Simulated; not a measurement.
Ds I, configuration [Rn] 5f14 6d9 7s1 (a chosen configuration; the ground configuration is not known). Method: scalar-relativistic Kohn-Sham, PBE, spin-unpolarised, spherical densities, point nucleus; hard spherical wall at 3.5 bohr; computed with a radial shooting solver on a logarithmic mesh with Libxc functionals.

Normalised radial functions P(r) = r R(r), r in bohr:

r,5p,5f,6f
0.001232,0.0173,0.0000,0.0000
0.001643,0.0267,0.0000,0.0000
0.002174,0.0406,0.0000,0.0000
0.002899,0.0619,0.0000,0.0000
0.003836,0.0924,0.0000,0.0000
0.005117,0.1375,0.0000,0.0000
0.00677,0.1980,0.0001,0.0000
0.00903,0.2791,0.0004,0.0001
0.01195,0.3721,0.0010,0.0003
0.01594,0.4659,0.0026,0.0008
0.02108,0.5205,0.0067,0.0019
0.02812,0.4804,0.0171,0.0049
0.03721,0.2859,0.0404,0.0117
0.04963,-0.0897,0.0915,0.0264
0.06566,-0.5110,0.1862,0.0537
0.08758,-0.7073,0.3455,0.0994
0.1159,-0.3689,0.5446,0.1562
0.1545,0.4417,0.7082,0.2014
0.2045,0.9880,0.6704,0.1865
0.2727,0.5157,0.2849,0.0694
0.3609,-0.7348,-0.3766,-0.1234
0.4813,-1.6177,-1.0307,-0.2954
0.6368,-1.4027,-1.2830,-0.3118
0.8494,-0.6644,-1.0801,-0.1327
1.124,-0.1831,-0.6736,0.1711
1.499,-0.0255,-0.3103,0.5258
1.983,-0.0018,-0.1103,0.8116
2.645,0.0000,-0.0270,0.7741
3.5,0.0000,0.0000,0.0000

5p: eigenvalue -435.37 eV, 3 radial nodes at r = 0.0467, 0.133, 0.309 bohr, <r> = 0.542 bohr, 90 % of the charge inside 0.767 bohr. 5f: eigenvalue -44.208 eV, 1 radial node at r = 0.311 bohr, <r> = 0.755 bohr, 90 % of the charge inside 1.15 bohr. 6f (empty): eigenvalue 36.587 eV, 2 radial nodes at r = 0.304, 0.969 bohr, <r> = 2.18 bohr, 90 % of the charge inside 2.85 bohr.

Timing: the run behind this took 0.33 s of wall time on one thread (processor not recorded).
